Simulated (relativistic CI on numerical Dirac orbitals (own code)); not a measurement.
Radial Dirac CI calculation of Rg107+.

Command:

```sh
python run_levels.py task.json out
```

Input:

```
atom Rg  Z=111  charge=107  electrons=4
nucleus A=282  rms_radius_fm=6.6574
hamiltonian dirac-coulomb  breit=off  qed=on  c_scale=1
orbitals kli  potential=per-configuration
slater_scale 1
correlation none
mixing on
grid step=0.0125 r_max=2
scf mixing=0.4 start=green max_iterations=150 tolerance=1e-05 node_fill=0.05
configurations
  [He] 2s2
  [He] 2s 2p
  [He] 2p2
  [He] 2p 3s
  [He] 2p 3p
end
```

Output:

```
SCF 1: [He] 2s2
 iter      energy (Ha)   residual   last orbital (Ha)
    1    -19232.176393   2.06e+00  -2033.77149
    2    -19233.354132   1.23e+00  -2000.21884
    3    -19234.036380   6.48e-03  -1950.61715
    4    -19234.036095   6.40e-04  -1950.65223
    5    -19234.036060   1.76e-06  -1950.65261
SCF 2: [He] 2s 2p
 iter      energy (Ha)   residual   last orbital (Ha)
    1    -18949.188610   2.20e+00  -1603.38041
    2    -18950.487966   1.32e+00  -1574.48234
    3    -18951.246222   7.52e-03  -1531.79334
    4    -18951.245773   5.87e-04  -1531.78833
    5    -18951.245729   4.42e-06  -1531.78410
SCF 3: [He] 2p2
 iter      energy (Ha)   residual   last orbital (Ha)
    1    -18662.517006   2.27e+00  -1603.38041
    2    -18663.996758   1.36e+00  -1573.69050
    3    -18664.839383   8.12e-03  -1529.91355
    4    -18664.839202   6.05e-04  -1529.90292
    5    -18664.839183   3.78e-06  -1529.89644
SCF 4: [He] 2p 3s
 iter      energy (Ha)   residual   last orbital (Ha)
    1    -17809.131985   2.20e+00   -846.89505
    2    -17810.187865   1.32e+00   -832.88507
    3    -17810.753740   6.15e-03   -812.31888
    4    -17810.753958   3.01e-04   -812.27945
    5    -17810.753970   7.03e-06   -812.27324
SCF 5: [He] 2p 3p
 iter      energy (Ha)   residual   last orbital (Ha)
    1    -17725.065930   2.19e+00   -718.41599
    2    -17726.169274   1.31e+00   -706.06855
    3    -17726.760518   6.77e-03   -687.97002
    4    -17726.760790   2.65e-04   -687.92617
    5    -17726.760799   6.01e-06   -687.92090
orbital energies (Ha): 1s -7518.3410  2s -1950.6526
configuration averages (Ha): Dirac-Coulomb, Breit, QED
  2s2                         -19234.036060    0.000000   44.770204
  2s 2p                       -18951.245729    0.000000   42.025766
  2p2                         -18664.839183    0.000000   39.269395
  2p 3s                       -17810.753970    0.000000   39.265757
  2p 3p                       -17726.760799    0.000000   38.490885
levels: no., configuration, term, J, E (cm-1), weight
   1 2s2                    1S   0                0.0  0.97
   2 2s 2p                  3P*  0          1468504.6  1.00
   3 2s 2p                  3P*  1          2015092.2  0.68
   4 2p2                    3P   0          5018187.1  0.65
   5 2s 2p                  3P*  2         91026175.3  1.00
   6 2s 2p                  1P*  1         92231410.2  0.68
   7 2p2                    3P   1         93665104.3  1.00
   8 2p2                    1D   2         93975223.7  0.66
   9 2p2                    3P   2        183587786.0  0.66
  10 2p2                    1S   0        184303550.5  0.67
  11 2p 3s                  3P*  0        251084219.6  1.00
  12 2p 3s                  3P*  1        251148932.5  0.67
  13 2p 3p                  3D   1        251361279.6  0.74
  14 2p 3p                  3P   0        252279039.3  0.67
lowest total energy -19189.948284 Ha
end: converged
```

Against the reference input this run has: Breit term off, nuclear radius 6.6574 fm, SCF tolerance 1e-05. The reference run ends at -19175.511740 Ha with Breit and QED terms. With a changed speed of light or nuclear radius the levels are not those of the real ion, and the QED model is not rescaled.
